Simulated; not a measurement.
`C[SiH](Cl)CN`: the same geometry under several functionals.

```yaml
crystal:
  periodic: [false, false, false]
  atoms:
    - {symbol: C, position_ang: [-1.881520, -0.687471, 0.608463]}
    - {symbol: Si, position_ang: [-0.241349, 0.178870, 0.734091]}
    - {symbol: Cl, position_ang: [0.982494, -0.896979, 2.019051]}
    - {symbol: C, position_ang: [0.637675, 0.259024, -0.917717]}
    - {symbol: N, position_ang: [1.962253, 0.843468, -0.778226]}
    - {symbol: H, position_ang: [-2.359332, -0.753303, 1.588006]}
    - {symbol: H, position_ang: [-2.550345, -0.137809, -0.060076]}
    - {symbol: H, position_ang: [-1.759821, -1.700335, 0.218374]}
    - {symbol: H, position_ang: [-0.383576, 1.530022, 1.328660]}
    - {symbol: H, position_ang: [0.612489, -0.742378, -1.379420]}
    - {symbol: H, position_ang: [0.024086, 0.907786, -1.556249]}
    - {symbol: H, position_ang: [2.454323, 0.856910, -1.662145]}
    - {symbol: H, position_ang: [2.522921, 0.307395, -0.127814]}
basis:
  gaussian: {orbitals: def2-TZVPP}
hamiltonian: {xc: r2scan, dispersion: d4}
output: {forces: true, orbitals: {seedname: orbitals}}
```

```sh
$ dft run in.yaml --threads 4 --pin off --events-out ev --progress --plain --max-ram 10444MiB
```

Output, abridged:

```
Functional definition: r2SCAN
1569 factors; their error is unknown
mean field evaluation 1: about -24080.1184 eV, gradient 8.3e1 eV
mean field evaluation 2: about -24062.4674 eV, gradient 1.1e2 eV
mean field evaluation 4: about -24094.9502 eV, gradient 7.5e0 eV
mean field evaluation 8: about -24095.0742 eV, gradient 2.1e-1 eV
mean field evaluation 16: about -24095.0304 eV, gradient 8.5e-3 eV
mean field -24095.03042843 eV, -885.4760360465 hartree, gradient 6.4e-5 eV, S^2 0.000000; 0 other end points of the search recorded, 0 dependent functions left out
reference -24095.03044131 eV, -885.4760365198 hartree; 29, 29 occupied and 260, 260 virtual orbitals, 1569 factors
Total energy: -24095.10567902 eV, -885.4788014547 hartree
Atom 0 at    -1.881520    -0.687471     0.608463 Å, force     0.007920     0.016217    -0.004893 eV/Å
Atom 1 at    -0.241349     0.178870     0.734091 Å, force    -0.031561     0.032678     0.008952 eV/Å
Atom 2 at     0.982494    -0.896979     2.019051 Å, force     0.040777    -0.029749     0.035992 eV/Å
Atom 3 at     0.637675     0.259024    -0.917717 Å, force    -0.212571    -0.074443     0.000366 eV/Å
Atom 4 at     1.962253     0.843468    -0.778226 Å, force     0.170553     0.161558     0.053334 eV/Å
Atom 5 at    -2.359332    -0.753303     1.588006 Å, force    -0.002261    -0.005941    -0.027464 eV/Å
Atom 6 at    -2.550345    -0.137809    -0.060076 Å, force    -0.000013    -0.022216     0.014762 eV/Å
Atom 7 at    -1.759821    -1.700335     0.218374 Å, force    -0.012619     0.018220     0.007844 eV/Å
Atom 8 at    -0.383576     1.530022     1.328660 Å, force    -0.000405    -0.014191    -0.016786 eV/Å
Atom 9 at     0.612489    -0.742378    -1.379420 Å, force    -0.014678    -0.027550    -0.024558 eV/Å
Atom 10 at     0.024086     0.907786    -1.556249 Å, force     0.009662    -0.007489    -0.018305 eV/Å
Atom 11 at     2.454323     0.856910    -1.662145 Å, force     0.025781    -0.018801    -0.022005 eV/Å
Atom 12 at     2.522921     0.307395    -0.127814 Å, force     0.019416    -0.028293    -0.007238 eV/Å
Dipole moment:    -0.205467    -0.126746    -0.409573 e Å
```

Hardware: 4 threads of an Arm Neoverse V2 on a shared host. Wall time 5 s, peak host memory 0.46 GiB.

The same input with `hamiltonian: {xc: pbe, dispersion: d4}` (abridged; 2.7 s):

```
Functional definition: PBE
mean field evaluation 16: about -24084.5198 eV, gradient 8.4e-3 eV
mean field -24084.51978893 eV, -885.0897771694 hartree, gradient 3.2e-5 eV, S^2 0.000000
Total energy: -24084.81741419 eV, -885.1007146958 hartree
Atom 0 force     0.010946     0.011494     0.000864 eV/Å
Atom 1 force    -0.056579     0.046078    -0.014463 eV/Å
Atom 2 force     0.163092    -0.132745     0.168220 eV/Å
Atom 3 force    -0.058036    -0.039090    -0.000356 eV/Å
Atom 4 force    -0.042406     0.342406     0.119574 eV/Å
Atom 5 force    -0.097072    -0.015492     0.179823 eV/Å
Atom 6 force    -0.133312     0.097970    -0.124480 eV/Å
Atom 7 force     0.016844    -0.190128    -0.074097 eV/Å
Atom 8 force    -0.016533     0.160646     0.063940 eV/Å
Atom 9 force    -0.045671    -0.224335    -0.103092 eV/Å
Atom 10 force    -0.131928     0.120844    -0.133268 eV/Å
Atom 11 force     0.188029     0.005831    -0.297650 eV/Å
Atom 12 force     0.202626    -0.183479     0.214986 eV/Å
Dipole moment:    -0.195168    -0.127694    -0.400626 e Å
```
